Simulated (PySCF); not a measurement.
**Finite-field polarisability of Zn (zinc, neutral)**

[Ar] 3d10 4s2, closed-shell 1S. Computed with PySCF 2.14 in aug-cc-pwCVTZ-DK with one added diffuse shell each of s, p, d, f, g type (11s10p8d5f4g, 152 functions), with the spin-free X2C one-electron Hamiltonian (Gaussian nucleus). Frozen: [Ar]. Energy changes in a uniform field (μhartree):

```csv
axis,F (au),HF,MP2,CCSD,CCSD(T)
x,0.002,-101.673,-71.537,-79.388,-76.497
x,0.004,-407.119,-286.312,-317.798,-306.216
```

Problem. Derive α along x at CCSD(T) from the two fields.

Solution. With ΔE = −αF²/2 − γF⁴/24, α = −(16 ΔE(F) − ΔE(2F))/(6F²) = 38.24 bohr³.

Problem. And the mean polarisability at each level?

Solution. HF 50.82, MP2 35.76, CCSD 39.68, CCSD(T) 38.24 bohr³. Reference: 38.67 ± 0.3 bohr³ (recommended; Schwerdtfeger and Nagle, table of static dipole polarizabilities (2023 update)).

The same two fields give the second hyperpolarisability, to two digits from the fit; its basis error is larger: HF 53000, MP2 21000, CCSD 31000, CCSD(T) 28000 au.

Time and hardware: the PySCF run behind this took 5.9 min of wall time on one thread of Arm Neoverse V2. The host was shared with other jobs. Work shared with other runs, such as the integrals, isn't counted.
